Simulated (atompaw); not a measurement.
**PBE PAW (atompaw) dataset for promethium, scalar-relativistic all-electron reference.**

| Property | Result |
| --- | --- |
| Element | promethium (Pm) |
| Generator | atompaw 4.2.0.5 |
| Type | PAW |
| Functional | PBE |
| Relativity | scalar-relativistic |
| Frozen core | [Kr] 4d10 5s2 |
| Valence charge | 13 |
| Reference configuration | 4f5 5p6 5d0 6s2 6p0 |
| Partial waves | 6s (bound): rc 3.00 bohr; 6s channel at 3.45 Ry: rc 3.00 bohr; 5p (bound): rc 3.00 bohr; 6p (bound, empty): rc 3.00 bohr; 5d (bound, empty): rc 3.00 bohr; 5d channel at 2.35 Ry: rc 3.00 bohr; 4f (bound): rc 1.20 bohr; 4f channel at 4.85 Ry: rc 1.20 bohr |
| Local potential | troulliermartins scheme with l = 4 at 0 Ry, radius 2.40 bohr |
| Core correction | smooth core density matched at 2.45 bohr |
| Augmentation charge | besselshape compensation charge, radius 2.95 bohr; PAW radius 3.00 bohr; waves and projectors: custom rrkj gramschmidtortho |

All-electron outer shells of the reference configuration (PBE, scalar-relativistic, ld1.x):

```tsv
shell	level (eV)	outermost node (bohr)	outermost maximum (bohr)
4d	-122.76	0.29	0.60
5s	-41.87	0.70	1.29
5p	-22.67	0.75	1.46
6s	-3.54	1.74	3.72
4f	-2.15	–	0.64
5d	-1.80	0.86	2.20
6p	-1.22	2.10	5.02
```

**Question.** Does the generator finish with these settings?

**Answer.** No. atompaw 4.2.0.5 stopped with "atompaw: The overlap operator has at least one negative eigenvalue!": the overlap operator built from these waves and projectors is not positive definite.

Run time: the atompaw run behind this lasted 17 s of wall time on one thread (processor not recorded).
